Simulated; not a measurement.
Ra1.75+, configuration [Xe] 4f14 5d10 6s(up 1, down 0.25) 6p6 7s1 (fractional occupations, a model configuration). All-electron calculation, scalar-relativistic Kohn-Sham, PBE, spin-polarised, spherical densities, finite nucleus; open shells are filled with parallel spins first (spin-orbit coupling, left out, can overturn this in heavy ions); Fermi nuclear charge, rms radius 5.7211 fm. Program: a radial shooting solver on a logarithmic mesh with Libxc functionals.

Normalised radial functions P(r) = r R(r), r in bohr:

```
   r/bohr * 5d down, o 6s up, + 6s down (the largest magnitude, 1.14, reaches the edge; | marks zero, & curves that meet)
0.0009113                             *&
 0.001255                             *&
 0.001714                             * &
 0.002361                             * &
 0.003251                             * &
 0.004442                             *  &
 0.006117                             *  &
 0.008357                             * &
  0.01151                             * &
  0.01572                             &*
  0.02165                           & |*
  0.02958                          &  | *
  0.04073                         &   |    *
   0.0561                           & |      *
  0.07664                             | &       *
   0.1055                             |     &   *
   0.1442                             |   &
   0.1986                       *  &  |
   0.2713              *      &       |
   0.3736                   *        &|
   0.5103                             |     *   &
   0.7028                             |        &              *
   0.9678                      &      |                          *
    1.322        &                    |                 *
    1.821         &                   |      *
    2.488                   &         | *
    3.426                          &  *
     4.68                             &
    6.445                             &
    8.805                             &
    12.13                             &
```

5d down: eigenvalue -84.186 eV, 2 radial nodes at r = 0.166, 0.461 bohr, <r> = 0.991 bohr, 90 % of the charge inside 1.45 bohr. 6s up: eigenvalue -49.320 eV, 5 radial nodes at r = 0.0166, 0.0678, 0.174, 0.387, 0.857 bohr, <r> = 1.65 bohr, 90 % of the charge inside 2.35 bohr. 6s down: eigenvalue -48.603 eV, 5 radial nodes at r = 0.0166, 0.0678, 0.174, 0.387, 0.856 bohr, <r> = 1.65 bohr, 90 % of the charge inside 2.35 bohr.

The run behind this needed 0.41 s (wall time) on one thread (processor not recorded).
